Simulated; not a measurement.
Two structures of CH7BO3, singlet, reached by relaxing down either side of one saddle point (PBE0-D4/def2-TZVP). Energies are electronic, without zero-point energy. Program: an electronic-structure code. Basis: def2-TZVPP and def2-QZVPP. Cores are frozen in the correlated methods. Extrapolation: Hartree–Fock as exp(−7.88 √X), correlation as X^−2.97. First:

| atom | x (Å) | y (Å) | z (Å) |
| --- | --- | --- | --- |
| B1 | -1.1695 | -1.3417 | 0.6422 |
| H2 | -0.1717 | -1.4655 | 1.2895 |
| O3 | -2.2939 | -2.0708 | 0.8618 |
| O4 | -1.1738 | -0.4215 | -0.3599 |
| H5 | 0.4772 | 0.3235 | -1.0757 |
| O6 | 1.3361 | 0.6797 | -1.3334 |
| C7 | 1.7118 | 1.6421 | -0.3832 |
| H8 | -2.2108 | -2.6965 | 1.5833 |
| H9 | -2.0096 | -0.3895 | -0.8372 |
| H10 | 1.8085 | 1.2209 | 0.6267 |
| H11 | 2.6870 | 2.0345 | -0.6773 |
| H12 | 1.0086 | 2.4847 | -0.3368 |

Second:

```xyz
12
angstrom
B -0.7630 -0.1493 0.5200
H 1.4787 -2.8790 -0.9485
O -1.0574 -1.4656 0.7437
O -1.5615 0.8264 1.0440
H 1.4339 -2.1321 -0.9313
O 0.3287 0.1802 -0.2259
C 0.6440 1.5370 -0.4658
H -0.4225 -2.0511 0.3241
H -2.2911 0.4580 1.5467
H -0.1517 2.0335 -1.0269
H 0.7981 2.0790 0.4706
H 1.5637 1.5630 -1.0505
```

Q: Which bonds change from the first to the second?

A: BH₃O₂ ([OH][BH][OH]) + CH₄O ([CH3][OH]) → CH₅BO₃ ([CH3][O][B]([OH])[OH]) + H₂; bonds formed: B1–O6, H2–H5; bonds broken: B1–H2, H5–O6.

Q: Give the saddle point's structure and its height above each. (An estimate is asked for; the value comes from the calculation.)

A: By the calculation: 145.3 kJ/mol above the first and 234.7 kJ/mol above the second (CCSD(T) at an estimated basis limit (MP2 extrapolated from triple and quadruple zeta, plus CCSD(T) − MP2 in triple zeta)).
```tsv
atom	x (Å)	y (Å)	z (Å)
B1	-0.5545	-0.7050	0.1728
H2	-0.1085	-1.5572	-0.8905
O3	-0.7893	-1.4391	1.3228
O4	-1.5654	0.1189	-0.2883
H5	0.6693	-0.8528	-0.7001
O6	0.8626	-0.0095	0.1235
C7	0.9522	1.3434	-0.3120
H8	-0.0203	-1.9109	1.6444
H9	-2.3875	-0.0596	0.1720
H10	0.3782	1.5037	-1.2269
H11	0.5589	1.9971	0.4664
H12	2.0042	1.5711	-0.4840
```

The T1 diagnostic stays at or below 0.013.

The step is the kind of ligand exchange by which a precursor binds to a hydroxyl group, or is hydrolysed, in atomic layer deposition of oxides.

Labels in which every atom is bracketed show which atoms are joined, not bond orders.

For scale, one of the runs: CCSD(T)/def2-TZVPP, 253 basis functions, launched by `dft run in.yaml --threads 8 --pin off --events-out ev --progress --plain --max-ram 19148MiB`. The run took 67 s on 8 CPU threads of an Intel Xeon Platinum 8259CL (shared host), with 6.1 GiB of host memory at its peak.
